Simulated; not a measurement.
Polarisabilities and homonuclear dispersion coefficients (atomic units). All-electron calculation, scalar-relativistic Kohn-Sham, LDA (Slater exchange, Perdew-Wang correlation), spin-polarised, spherical densities, finite nucleus; open shells are filled with parallel spins first (spin-orbit coupling, left out, can overturn this in heavy ions); Fermi nuclear charge, rms radius of each element as measured or else 0.836 A^(1/3) + 0.57 fm. Program: a radial shooting solver on a logarithmic mesh with Libxc functionals. Response by self-consistent Sternheimer equations with the Hartree and adiabatic LDA kernel, the relativistic mass of each level held fixed and spin-orbit coupling left out. For heavy and open-shell atoms this level of theory can miss by tens of per cent. "Uncoupled" leaves out the induced potential. Quadrupole and octupole values are given only where no p, d or f shell is open.

species      configuration  alpha1 (bohr^3)  alpha1, uncoupled  alpha2 (bohr^5)  alpha3 (bohr^7)     C6      C8  recommended alpha1
Au+         [Xe] 4f14 5d10            14.24              24.77            140.5            753.6  106.7    2707                   -
Gd+       [Xe] 4f7 5d1 6s1            63.95              95.49                -                -  582.3       -                   -
Pa+           [Rn] 5f2 7s2            82.67              172.7                -                -   1097       -                   -
He                    [He]            1.658              1.808            3.580            18.64  1.865   21.46   1.38375 +/- 2e-05
Te2+     [Kr] 4d10 5s2 5p2            14.55              24.58                -                -  97.31       -                   -
Rh            [Kr] 4d8 5s1            51.34              86.70                -                -  453.6       -           66 +/- 10
Ra                [Rn] 7s2            218.4              377.9             6990           188400   4159  619100           246 +/- 4

Recommended values: Schwerdtfeger and Nagle, table of static dipole polarisabilities (2023 update), measured or computed.

Run times: 7 timed runs behind this took 0.14 to 3.6 s of wall time each (median 2.4 s), on one thread (processor not recorded).
